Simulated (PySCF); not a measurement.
## Computed properties of B(H)2(F)(AsH3) (AsBFH5), SMILES BF.[AsH3] (of its parts, which are bonded in the computed structure), neutral, multiplicity 1

B(H)2(F)(AsH3) (AsBFH5), SMILES BF.[AsH3] (of its parts, which are bonded in the computed structure), neutral, multiplicity 1. Geometry optimised at B3LYP-D3(BJ)/def2-SVP. One conformer was computed; it need not be the lowest. All values are computed for the isolated molecule unless a solvent is named; none is compared with measurement here.

**Structure.** The optimised structure has Cs symmetry. All 18 harmonic modes at B3LYP-D3(BJ)/def2-SVP (PySCF) are real, so it is a minimum.

**Vibrations.** The strongest infrared lines (harmonic, unscaled, degenerate partners summed) lie at 900 cm⁻¹ (263 km/mol, H 95 %), 1068 cm⁻¹ (259 km/mol, H 83 %, B 16 %), 2626 cm⁻¹ (173 km/mol, H 88 %, B 12 %). The softest mode is at 54 cm⁻¹ and the zero-point energy is 29.4 kcal/mol.

**Electronic structure.** HF/def2-TZVPD (PySCF) places the frontier levels at -10.80 and 1.47 eV, a gap of 12.27 eV, and gives a dipole moment of 2.65 D and a mean polarisability of 51.3 bohr³.

**Excitations.** TDA-PBE0/def2-SVPD (PySCF) has S1 at 6.57 eV (189 nm, f = 0.006, weak); the most intense of the 10 singlets computed lies at 7.98 eV (f = 0.42). T1 (TDA) is at 5.65 eV, 0.92 eV under S1. No vertical singlet excitation falls in the visible range (under 3.1 eV).

**NMR.** GIAO shifts at PBE0/pcSseg-1 (PySCF) (non-relativistic, atoms alike by connectivity averaged): ¹H from 3.5 to 5.4 ppm against TMS; ¹⁹F at -124.7 ppm against CFCl3; ¹¹B at 14.0 ppm against BF3.
